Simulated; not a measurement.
Species: cubic cage (HSiO1.5)7(benzylSiO1.5) (charge 0, multiplicity 1).

The numbers are results of PBE-D3(BJ)/def2-SVP, not measurements. No frequencies were computed at this level.

Input:
```yaml
crystal:
  periodic: [false, false, false]
  atoms:
    - { symbol: Si, position_ang: [0.477608, 0.728298, 0.957286] }
    - { symbol: Si, position_ang: [-1.954044, 2.602933, 1.022757] }
    - { symbol: Si, position_ang: [-3.857948, 0.177776, 1.05276] }
    - { symbol: Si, position_ang: [-1.436157, -1.7082, 0.968374] }
    - { symbol: Si, position_ang: [0.368543, 0.739027, -2.139818] }
    - { symbol: Si, position_ang: [-2.053191, 2.627043, -2.059794] }
    - { symbol: Si, position_ang: [-3.945394, 0.203096, -2.022424] }
    - { symbol: Si, position_ang: [-1.516703, -1.689689, -2.105319] }
    - { symbol: O, position_ang: [-0.510955, 1.952515, 1.349046] }
    - { symbol: O, position_ang: [-0.225406, -0.692205, 1.294004] }
    - { symbol: O, position_ang: [0.877706, 0.807144, -0.61015] }
    - { symbol: O, position_ang: [-3.15707, 1.592691, 1.394381] }
    - { symbol: O, position_ang: [-2.051545, 3.092087, -0.512445] }
    - { symbol: O, position_ang: [-2.861176, -1.055481, 1.360186] }
    - { symbol: O, position_ang: [-4.391453, 0.13565, -0.471154] }
    - { symbol: O, position_ang: [-1.413743, -2.188544, -0.572619] }
    - { symbol: O, position_ang: [-0.641029, 1.957286, -2.467487] }
    - { symbol: O, position_ang: [-0.306114, -0.688053, -2.478782] }
    - { symbol: O, position_ang: [-3.28857, 1.636154, -2.376865] }
    - { symbol: O, position_ang: [-2.952346, -1.01158, -2.406113] }
    - { symbol: H, position_ang: [-2.087862, 3.768888, 1.862124] }
    - { symbol: H, position_ang: [-5.004018, 0.037905, 1.917814] }
    - { symbol: H, position_ang: [-1.254872, -2.878631, 1.792564] }
    - { symbol: H, position_ang: [1.523786, 0.889709, -2.990563] }
    - { symbol: H, position_ang: [-2.225743, 3.807699, -2.87078] }
    - { symbol: H, position_ang: [-5.136673, 0.060779, -2.823607] }
    - { symbol: H, position_ang: [-1.399872, -2.852045, -2.951607] }
    - { symbol: C, position_ang: [2.078292, 0.828922, 1.961429] }
    - { symbol: C, position_ang: [3.016484, -0.2326, 1.476873] }
    - { symbol: C, position_ang: [2.949795, -1.522169, 1.989649] }
    - { symbol: C, position_ang: [3.787574, -2.515007, 1.514827] }
    - { symbol: C, position_ang: [4.704209, -2.233402, 0.515936] }
    - { symbol: C, position_ang: [4.77309, -0.953186, -0.006482] }
    - { symbol: C, position_ang: [3.934008, 0.0381, 0.469839] }
    - { symbol: H, position_ang: [1.86437, 0.683602, 3.018976] }
    - { symbol: H, position_ang: [2.533793, 1.810884, 1.846921] }
    - { symbol: H, position_ang: [2.228802, -1.744873, 2.762061] }
    - { symbol: H, position_ang: [3.725762, -3.512368, 1.925289] }
    - { symbol: H, position_ang: [5.360012, -3.007569, 0.14587] }
    - { symbol: H, position_ang: [5.483716, -0.726254, -0.787864] }
    - { symbol: H, position_ang: [3.984432, 1.034069, 0.055507] }
basis:
  gaussian: { orbitals: def2-svp }
hamiltonian:
  xc: pbe
  dispersion: d3bj
relax:
  max_steps: 150
  f_tol: 0.02
scf:
  lower_state_search: "off"
```

Output:

```
Functional definition: PBE
these checks for a lower state are left out or cut short: stability, starts, cluster_reference, orbital_swaps, neighbouring_geometries, increment
5202 factors; their error is unknown
mean field evaluation 1: about -94927.7888 eV, gradient 1.9e2 eV
mean field evaluation 2: about -94801.1199 eV, gradient 3.2e2 eV
mean field evaluation 4: about -94990.9997 eV, gradient 1.4e1 eV
mean field evaluation 8: about -94991.4842 eV, gradient 3.4e-1 eV
mean field evaluation 16: about -94991.0995 eV, gradient 8.1e-3 eV
mean field -94991.09949432 eV, -3490.8585191365 hartree, gradient 6.0e-6 eV, S^2 0.000000; 0 other end points of the search recorded, 0 dependent functions left out
reference -94991.09956872 eV, -3490.8585218706 hartree; 132, 132 occupied and 348, 348 virtual orbitals, 5202 factors
relax step   1: F+E_penalty+E_count = -94993.16399232 eV  Δ(F+E_penalty+E_count) = +0.000e0 eV  max|allowed force component| = 2.270e0 eV/Å  Δτ_max = 0.0000 Å  (23 SCF iters, accepted)
these checks for a lower state are left out or cut short: stability, starts, cluster_reference, orbital_swaps, neighbouring_geometries, increment
5202 factors; their error is unknown
mean field evaluation 32: about -94992.1925 eV, gradient 1.0e-6 eV
mean field -94992.19248102 eV, -3490.8986856568 hartree, gradient 1.4e-6 eV, S^2 0.000000; 0 other end points of the search recorded, 0 dependent functions left out
reference -94992.19255647 eV, -3490.8986884294 hartree; 132, 132 occupied and 348, 348 virtual orbitals, 5202 factors
relax step   2: F+E_penalty+E_count = -94994.20825107 eV  Δ(F+E_penalty+E_count) = -1.044e0 eV  max|allowed force component| = 1.229e0 eV/Å  Δτ_max = 0.0836 Å  (21 SCF iters, accepted)
these checks for a lower state are left out or cut short: stability, starts, cluster_reference, orbital_swaps, neighbouring_geometries, increment
5202 factors; their error is unknown
mean field -94992.26130399 eV, -3490.9012148544 hartree, gradient 3.0e-6 eV, S^2 0.000000; 0 other end points of the search recorded, 0 dependent functions left out
reference -94992.26138056 eV, -3490.9012176681 hartree; 132, 132 occupied and 348, 348 virtual orbitals, 5202 factors
relax step   3: F+E_penalty+E_count = -94994.20349594 eV  Δ(F+E_penalty+E_count) = +4.755e-3 eV  max|allowed force component| = 1.506e0 eV/Å  Δτ_max = 0.2000 Å  (20 SCF iters, rejected (line search))
these checks for a lower state are left out or cut short: stability, starts, cluster_reference, orbital_swaps, neighbouring_geometries, increment
5202 factors; their error is unknown
mean field -94992.54602970 eV, -3490.9116783313 hartree, gradient 2.5e-6 eV, S^2 0.000000; 0 other end points of the search recorded, 0 dependent functions left out
reference -94992.54610589 eV, -3490.9116811312 hartree; 132, 132 occupied and 348, 348 virtual orbitals, 5202 factors
relax step   4: F+E_penalty+E_count = -94994.51608434 eV  Δ(F+E_penalty+E_count) = -3.078e-1 eV  max|allowed force component| = 2.177e-1 eV/Å  Δτ_max = 0.0683 Å  (21 SCF iters, accepted)
these checks for a lower state are left out or cut short: stability, starts, cluster_reference, orbital_swaps, neighbouring_geometries, increment
5202 factors; their error is unknown
mean field -94992.55205629 eV, -3490.9118998042 hartree, gradient 1.2e-6 eV, S^2 0.000000; 0 other end points of the search recorded, 0 dependent functions left out
reference -94992.55213243 eV, -3490.9119026025 hartree; 132, 132 occupied and 348, 348 virtual orbitals, 5202 factors
relax step   5: F+E_penalty+E_count = -94994.51899319 eV  Δ(F+E_penalty+E_count) = -2.909e-3 eV  max|allowed force component| = 1.260e-1 eV/Å  Δτ_max = 0.0353 Å  (21 SCF iters, accepted)
these checks for a lower state are left out or cut short: stability, starts, cluster_reference, orbital_swaps, neighbouring_geometries, increment
5202 factors; their error is unknown
mean field -94992.55253289 eV, -3490.9119173191 hartree, gradient 1.2e-6 eV, S^2 0.000000; 0 other end points of the search recorded, 0 dependent functions left out
reference -94992.55260894 eV, -3490.9119201139 hartree; 132, 132 occupied and 348, 348 virtual orbitals, 5202 factors
relax step   6: F+E_penalty+E_count = -94994.52135212 eV  Δ(F+E_penalty+E_count) = -2.359e-3 eV  max|allowed force component| = 1.193e-2 eV/Å  Δτ_max = 0.0222 Å  (22 SCF iters, accepted)
Total energy: -94994.52142817 eV, -3490.9842728861 hartree
Atom 0 at     0.522965     0.763229     1.002254 Å, force    -0.001622     0.011262     0.004541 eV/Å
Atom 1 at    -1.974917     2.679786     1.091435 Å, force     0.001638    -0.000704     0.003451 eV/Å
Atom 2 at    -3.942716     0.149415     1.105962 Å, force     0.001141    -0.002280    -0.000582 eV/Å
Atom 3 at    -1.426872    -1.786536     1.010418 Å, force    -0.002509    -0.000305    -0.000494 eV/Å
Atom 4 at     0.425373     0.785929    -2.212644 Å, force    -0.004914     0.001222    -0.001412 eV/Å
Atom 5 at    -2.082116     2.715528    -2.119284 Å, force     0.000192    -0.002148    -0.000542 eV/Å
Atom 6 at    -4.036164     0.198790    -2.077798 Å, force    -0.000414    -0.001863    -0.000698 eV/Å
Atom 7 at    -1.503262    -1.749742    -2.172722 Å, force    -0.003667     0.000007    -0.000442 eV/Å
Atom 8 at    -0.494646     2.009624     1.438873 Å, force    -0.006936     0.001052    -0.002654 eV/Å
Atom 9 at    -0.225323    -0.687971     1.316438 Å, force     0.001899    -0.001333    -0.003141 eV/Å
Atom 10 at     0.863754     0.884606    -0.619262 Å, force    -0.001526    -0.000904     0.002757 eV/Å
Atom 11 at    -3.181592     1.589508     1.426042 Å, force    -0.001404     0.002231    -0.000728 eV/Å
Atom 12 at    -2.040099     3.116082    -0.508896 Å, force     0.004485    -0.002032     0.000290 eV/Å
Atom 13 at    -2.902451    -1.115983     1.380082 Å, force    -0.000221    -0.000834    -0.000321 eV/Å
Atom 14 at    -4.457038     0.123189    -0.473016 Å, force    -0.001098     0.000728     0.000477 eV/Å
Atom 15 at    -1.398098    -2.234400    -0.588109 Å, force     0.003172    -0.000415     0.000104 eV/Å
Atom 16 at    -0.648432     2.005766    -2.566572 Å, force    -0.000668    -0.000017    -0.001370 eV/Å
Atom 17 at    -0.277594    -0.686197    -2.522274 Å, force     0.005653    -0.001672     0.001364 eV/Å
Atom 18 at    -3.340945     1.670665    -2.406202 Å, force    -0.000772     0.003415     0.001330 eV/Å
Atom 19 at    -2.972586    -1.022874    -2.441225 Å, force     0.003440     0.000821     0.001450 eV/Å
Atom 20 at    -2.161891     3.884396     1.931606 Å, force    -0.000311    -0.000882     0.001398 eV/Å
Atom 21 at    -5.115605     0.012041     1.998200 Å, force     0.000074    -0.001941     0.000031 eV/Å
Atom 22 at    -1.219931    -2.985990     1.852980 Å, force     0.000351    -0.001059     0.000321 eV/Å
Atom 23 at     1.625096     0.939747    -3.065526 Å, force     0.002476     0.000721    -0.003757 eV/Å
Atom 24 at    -2.281729     3.943774    -2.920556 Å, force    -0.000136     0.000949    -0.002402 eV/Å
Atom 25 at    -5.254147     0.044072    -2.904307 Å, force     0.000883     0.000239     0.000400 eV/Å
Atom 26 at    -1.381772    -2.935269    -3.050112 Å, force     0.000446     0.000363    -0.000529 eV/Å
Atom 27 at     2.113364     0.849335     1.970003 Å, force    -0.002599     0.007938     0.011927 eV/Å
Atom 28 at     3.058598    -0.230884     1.503072 Å, force    -0.000004    -0.004716     0.000615 eV/Å
Atom 29 at     2.994767    -1.531328     2.045634 Å, force    -0.001974    -0.004428    -0.010824 eV/Å
Atom 30 at     3.828331    -2.551806     1.565302 Å, force    -0.002393     0.001443     0.002164 eV/Å
Atom 31 at     4.738254    -2.292712     0.528263 Å, force    -0.000271     0.001796     0.000586 eV/Å
Atom 32 at     4.805682    -1.004146    -0.024617 Å, force    -0.000417    -0.001873    -0.000301 eV/Å
Atom 33 at     3.971308     0.014945     0.456399 Å, force    -0.010832    -0.008307    -0.009336 eV/Å
Atom 34 at     1.861541     0.740614     3.045331 Å, force     0.010522     0.006470    -0.009812 eV/Å
Atom 35 at     2.545662     1.861264     1.828958 Å, force    -0.003595    -0.007420     0.006736 eV/Å
Atom 36 at     2.274269    -1.744951     2.850485 Å, force     0.000414     0.003209     0.005955 eV/Å
Atom 37 at     3.764707    -3.559072     2.004717 Å, force     0.002365    -0.001749     0.001945 eV/Å
Atom 38 at     5.392534    -3.093041     0.151082 Å, force     0.001403    -0.002027     0.000920 eV/Å
Atom 39 at     5.513667    -0.789308    -0.839656 Å, force     0.003420    -0.001367    -0.000886 eV/Å
Atom 40 at     4.020156     1.020305     0.009843 Å, force     0.004309     0.006411     0.001470 eV/Å
Dipole moment:     0.124063     0.019428     0.083359 e Å
Checks for a lower state left out: stability, starts, cluster_reference, orbital_swaps, neighbouring_geometries, increment
```

Cost: roughly 7 core-minutes.
